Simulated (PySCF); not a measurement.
**One change at a time: excitation energies**

Method used: TDDFT wB97X-D/def2-SVPD, vertical, gas phase, core orbitals frozen in the response (PySCF). Geometries: GFN2-xTB; one conformer of each isolated species. Triplets are in the Tamm–Dancoff approximation. 'Strongest' means the level of largest summed f among the lowest 8 singlets; it needn't be the same kind of state in each.

Parent: `C=C/C=N/N`, with lowest singlet excitation energy 5.34 eV, energy of the strongest computed level 5.34 eV, LUMO energy 0.98 eV, S1–T1 gap 2.32 eV, oscillator strength of the strongest level 0.62, HOMO energy -7.93 eV. Its spectrum: 232 nm (f 0.617); 221 nm (f 0.071); 199 nm (f 0.017); 179 nm (f 0.006); 177 nm (f 0.017).

(1) How do these changes move the values? H replaced by vinyl (`C=CC(C=C)=NN`); H replaced by CH3 (`C=C/C(C)=N\N`); H replaced by C2H5 (`C=C/C=N/NCC`); H replaced by cPr (`C=C/C=N/NC1CC1`); H replaced by CF3 (`C=C/C(=N\N)C(F)(F)F`).

Answers

(1) 

```json
{"change": "H replaced by vinyl", "SMILES": "C=CC(C=C)=NN", "Δ S1 (eV)": "-0.68", "Δ strongest (eV)": "+0.34", "Δ LUMO (eV)": "-0.29", "Δ S1−T1 (eV)": "-0.58", "Δ f (strongest)": "-0.21", "Δ HOMO (eV)": "+0.06"}
{"change": "H replaced by CH3", "SMILES": "C=C/C(C)=N\\N", "Δ S1 (eV)": "-0.39", "Δ strongest (eV)": "-0.39", "Δ LUMO (eV)": "-0.23", "Δ S1−T1 (eV)": "-0.35", "Δ f (strongest)": "-0.23", "Δ HOMO (eV)": "-0.02"}
{"change": "H replaced by C2H5", "SMILES": "C=C/C=N/NCC", "Δ S1 (eV)": "-0.30", "Δ strongest (eV)": "-0.30", "Δ LUMO (eV)": "+0.08", "Δ S1−T1 (eV)": "-0.15", "Δ f (strongest)": "+0.12", "Δ HOMO (eV)": "+0.39"}
{"change": "H replaced by cPr", "SMILES": "C=C/C=N/NC1CC1", "Δ S1 (eV)": "-0.36", "Δ strongest (eV)": "-0.36", "Δ LUMO (eV)": "+0.09", "Δ S1−T1 (eV)": "-0.20", "Δ f (strongest)": "+0.19", "Δ HOMO (eV)": "+0.47"}
{"change": "H replaced by CF3", "SMILES": "C=C/C(=N\\N)C(F)(F)F", "Δ S1 (eV)": "-0.16", "Δ strongest (eV)": "-0.16", "Δ LUMO (eV)": "-0.76", "Δ S1−T1 (eV)": "-0.10", "Δ f (strongest)": "-0.12", "Δ HOMO (eV)": "-0.69"}
```

S1 falls most with H replaced by vinyl (-0.68 eV); all changes lower it. S1 is simply the lowest singlet of each species and needn't be the same kind of state throughout. Over these 5 changes the shifts of S1 and of the HOMO–LUMO gap correlate with r = 0.65.

Lowest levels of each derivative:
- `C=CC(C=C)=NN`: 4.66 eV (f 0.163); 5.22 eV (f 0.003); 5.68 eV (f 0.404)
- `C=C/C(C)=N\N`: 4.95 eV (f 0.387); 5.17 eV (f 0.015); 6.14 eV (f 0.021)
- `C=C/C=N/NCC`: 5.04 eV (f 0.736); 5.66 eV (f 0.016); 5.88 eV (f 0.006)
- `C=C/C=N/NC1CC1`: 4.98 eV (f 0.811); 5.69 eV (f 0.001); 5.83 eV (f 0.004)
- `C=C/C(=N\N)C(F)(F)F`: 5.18 eV (f 0.493); 5.39 eV (f 0.008); 6.34 eV (f 0.017)

Run times: 6 timed runs behind this (TDDFT wB97X-D/def2-SVPD; inputs of 11 to 18 atoms) took 12 s to 2.1 min of wall time each (median 69 s), on one thread of various Arm Neoverse processors (where recorded). Some hosts were shared with other jobs.
